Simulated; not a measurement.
## Molecular dynamics of C2H11NSi

Input:

```yaml
crystal:
  periodic: [false, false, false]
  atoms:
    - { symbol: Si, position_ang: [-0.6172, -0.057, 0.1251] }
    - { symbol: H, position_ang: [-0.5758, -0.81, 1.8453] }
    - { symbol: C, position_ang: [0.0004, -1.6834, -0.6266] }
    - { symbol: C, position_ang: [-0.2795, 1.2967, -1.2013] }
    - { symbol: H, position_ang: [-2.064, 0.092, 0.3212] }
    - { symbol: H, position_ang: [0.232, -0.307, 2.0915] }
    - { symbol: "N", position_ang: [0.922, 0.6302, 1.414] }
    - { symbol: H, position_ang: [-0.0423, -1.6488, -1.7095] }
    - { symbol: H, position_ang: [-0.6057, -2.5204, -0.3003] }
    - { symbol: H, position_ang: [1.0253, -1.8923, -0.3411] }
    - { symbol: H, position_ang: [-0.4875, 2.2914, -0.815] }
    - { symbol: H, position_ang: [0.7515, 1.294, -1.5458] }
    - { symbol: H, position_ang: [-0.9108, 1.1587, -2.0765] }
    - { symbol: H, position_ang: [0.7694, 1.5803, 1.7255] }
    - { symbol: H, position_ang: [1.8824, 0.5759, 1.0935] }
magnetization:
  spin_polarized: true
basis:
  gaussian: { orbitals: "6-31G" }
hamiltonian:
  xc: pbe0
md:
  timestep: 0.5
  n_steps: 150
  ensemble: nve
  temperature: 600.0
  initial_velocities: maxwell_boltzmann
  seed: 187785
```

Command:

```bash
$ dft run input.yaml --threads 1 --pin off --max-ram 2048MiB --backend cpu --events-out ev --progress --plain --runs-dir out
```

It starts from a rough guess of a transition structure, not a stationary point.

Output, in part (one step line in 6, the closing report, with atoms numbered from 0):

```
md step     0: t =     0.00 fs  T =   600.0 K  F+E_penalty+E_count = -11608.80140543 eV  E_kin = 1.008228 eV  conserved = -11607.79317744 eV  (27 SCF iters)
md step     6: t =     3.00 fs  T =   493.0 K  F+E_penalty+E_count = -11608.61977423 eV  E_kin = 0.828493 eV  conserved = -11607.79128165 eV  (27 SCF iters)
md step    12: t =     6.00 fs  T =   597.9 K  F+E_penalty+E_count = -11608.79660840 eV  E_kin = 1.004624 eV  conserved = -11607.79198477 eV  (26 SCF iters)
md step    18: t =     9.00 fs  T =   903.2 K  F+E_penalty+E_count = -11609.31024793 eV  E_kin = 1.517655 eV  conserved = -11607.79259296 eV  (26 SCF iters)
md step    24: t =    12.00 fs  T =  1174.4 K  F+E_penalty+E_count = -11609.76591704 eV  E_kin = 1.973371 eV  conserved = -11607.79254600 eV  (24 SCF iters)
md step    30: t =    15.00 fs  T =  1384.9 K  F+E_penalty+E_count = -11610.12025812 eV  E_kin = 2.327146 eV  conserved = -11607.79311199 eV  (24 SCF iters)
md step    36: t =    18.00 fs  T =  1506.8 K  F+E_penalty+E_count = -11610.32375639 eV  E_kin = 2.531993 eV  conserved = -11607.79176328 eV  (24 SCF iters)
md step    42: t =    21.00 fs  T =  1634.7 K  F+E_penalty+E_count = -11610.54117145 eV  E_kin = 2.746840 eV  conserved = -11607.79433190 eV  (24 SCF iters)
md step    48: t =    24.00 fs  T =  1468.3 K  F+E_penalty+E_count = -11610.26063641 eV  E_kin = 2.467317 eV  conserved = -11607.79331897 eV  (24 SCF iters)
md step    54: t =    27.00 fs  T =  1207.0 K  F+E_penalty+E_count = -11609.81991170 eV  E_kin = 2.028166 eV  conserved = -11607.79174540 eV  (24 SCF iters)
md step    60: t =    30.00 fs  T =  1227.6 K  F+E_penalty+E_count = -11609.85451427 eV  E_kin = 2.062751 eV  conserved = -11607.79176318 eV  (25 SCF iters)
md step    66: t =    33.00 fs  T =  1489.9 K  F+E_penalty+E_count = -11610.29650424 eV  E_kin = 2.503589 eV  conserved = -11607.79291540 eV  (25 SCF iters)
md step    72: t =    36.00 fs  T =  1668.5 K  F+E_penalty+E_count = -11610.59728976 eV  E_kin = 2.803753 eV  conserved = -11607.79353668 eV  (24 SCF iters)
md step    78: t =    39.00 fs  T =  1668.8 K  F+E_penalty+E_count = -11610.59711565 eV  E_kin = 2.804146 eV  conserved = -11607.79296996 eV  (24 SCF iters)
md step    84: t =    42.00 fs  T =  1594.5 K  F+E_penalty+E_count = -11610.47327048 eV  E_kin = 2.679355 eV  conserved = -11607.79391530 eV  (25 SCF iters)
md step    90: t =    45.00 fs  T =  1353.6 K  F+E_penalty+E_count = -11610.06586212 eV  E_kin = 2.274589 eV  conserved = -11607.79127354 eV  (27 SCF iters)
md step    96: t =    48.00 fs  T =  1261.0 K  F+E_penalty+E_count = -11609.91198344 eV  E_kin = 2.118903 eV  conserved = -11607.79308083 eV  (27 SCF iters)
md step   102: t =    51.00 fs  T =  1167.3 K  F+E_penalty+E_count = -11609.75333451 eV  E_kin = 1.961517 eV  conserved = -11607.79181752 eV  (27 SCF iters)
md step   108: t =    54.00 fs  T =  1174.8 K  F+E_penalty+E_count = -11609.76666711 eV  E_kin = 1.974087 eV  conserved = -11607.79257995 eV  (26 SCF iters)
md step   114: t =    57.00 fs  T =  1288.1 K  F+E_penalty+E_count = -11609.95835822 eV  E_kin = 2.164523 eV  conserved = -11607.79383565 eV  (24 SCF iters)
md step   120: t =    60.00 fs  T =  1386.0 K  F+E_penalty+E_count = -11610.12007305 eV  E_kin = 2.329012 eV  conserved = -11607.79106084 eV  (26 SCF iters)
md step   126: t =    63.00 fs  T =  1603.5 K  F+E_penalty+E_count = -11610.48860192 eV  E_kin = 2.694424 eV  conserved = -11607.79417780 eV  (24 SCF iters)
md step   132: t =    66.00 fs  T =  1540.1 K  F+E_penalty+E_count = -11610.38113388 eV  E_kin = 2.587987 eV  conserved = -11607.79314643 eV  (24 SCF iters)
md step   138: t =    69.00 fs  T =  1316.3 K  F+E_penalty+E_count = -11610.00473257 eV  E_kin = 2.211902 eV  conserved = -11607.79283033 eV  (24 SCF iters)
md step   144: t =    72.00 fs  T =  1102.9 K  F+E_penalty+E_count = -11609.64541020 eV  E_kin = 1.853293 eV  conserved = -11607.79211743 eV  (24 SCF iters)
md step   150: t =    75.00 fs  T =  1137.6 K  F+E_penalty+E_count = -11609.70437503 eV  E_kin = 1.911634 eV  conserved = -11607.79274075 eV  (26 SCF iters)
Total energy: -11609.70440448 eV, -426.6487675242 hartree
Atom 0 at    -0.176068     0.280783     0.002418 Å, force    -5.183765    -2.089023    -4.945920 eV/Å
Atom 1 at    -3.514722    -5.356667     6.328565 Å, force    -0.322565     0.416835    -0.449605 eV/Å
Atom 2 at     0.079018    -1.626564    -0.441229 Å, force    -1.923877     0.950161     1.073827 eV/Å
Atom 3 at    -0.688357     1.405580    -1.550440 Å, force     0.196506    -0.214389     0.826914 eV/Å
Atom 4 at    -1.486426     0.392209     0.757291 Å, force    -0.544100    -0.347834    -0.228279 eV/Å
Atom 5 at    -3.176692    -5.793171     6.799437 Å, force     0.322603    -0.416799     0.449578 eV/Å
Atom 6 at     0.917928     0.569400     1.116563 Å, force     4.293925     1.613221     3.106522 eV/Å
Atom 7 at     0.469032    -1.955361    -1.372347 Å, force     0.506070     0.134314    -1.131401 eV/Å
Atom 8 at    -0.990532    -1.933611    -0.387169 Å, force     0.603664    -0.533266    -0.056646 eV/Å
Atom 9 at     0.640944    -2.131787     0.353325 Å, force    -0.122432     0.164028     0.086697 eV/Å
Atom 10 at    -0.942038     2.480213    -1.454172 Å, force     0.365814    -0.517700     0.496978 eV/Å
Atom 11 at    -0.061152     1.281558    -2.407525 Å, force     0.852801     0.004716    -0.622044 eV/Å
Atom 12 at    -1.613743     0.902940    -1.811795 Å, force    -0.551131    -0.173702    -0.058352 eV/Å
Atom 13 at     1.128086     1.529361     1.235584 Å, force     0.991255     0.590566     1.211922 eV/Å
Atom 14 at     1.222481    -0.142969     1.750341 Å, force     0.515230     0.418873     0.239810 eV/Å
Dipole moment:     0.184611     0.084084     0.019480 e Å
```

The run went to its last step. The conserved energy stayed within 0.19 meV per atom of its start (net change 0.029 meV per atom), so the integration is sound. The kinetic energy rose, since the run started high on the potential surface and went downhill. It ends in pieces (C2H9NSi + H2), so much of that is their flight and rotation, not heat. A run of 0.075 ps of so small a system gives no equilibrium averages. The orbitals were unrestricted but ended closed-shell. Limits of this set-up: no polarisation functions.

The planned step would form Si1–N7, H2–H6 and break Si1–H2, H6–N7. These pairs go: Si1–N7 2.12 → 1.59 Å, H2–H6 0.98 → 0.73 Å, Si1–H2 1.88 → 9.11 Å, H6–N7 1.35 → 9.46 Å. In the last frame they stand as after the step (other bonds may differ from the relaxed reactants and products). It ends as C2H9NSi + H2. Pairs count as bonded within 1.25 times the sum of covalent radii (0.12 Å more for H–H).

Last frame:

```xyz
15
Properties=species:S:1:pos:R:3
Si -0.176 0.281 0.002
H -3.515 -5.357 6.329
C 0.079 -1.627 -0.441
C -0.688 1.406 -1.550
H -1.486 0.392 0.757
H -3.177 -5.793 6.799
N 0.918 0.569 1.117
H 0.469 -1.955 -1.372
H -0.991 -1.934 -0.387
H 0.641 -2.132 0.353
H -0.942 2.480 -1.454
H -0.061 1.282 -2.408
H -1.614 0.903 -1.812
H 1.128 1.529 1.236
H 1.222 -0.143 1.750
```

Time of the run: 11 min on 1 thread of Arm Neoverse V2, with other jobs on the host, peak memory 0.19 GiB.
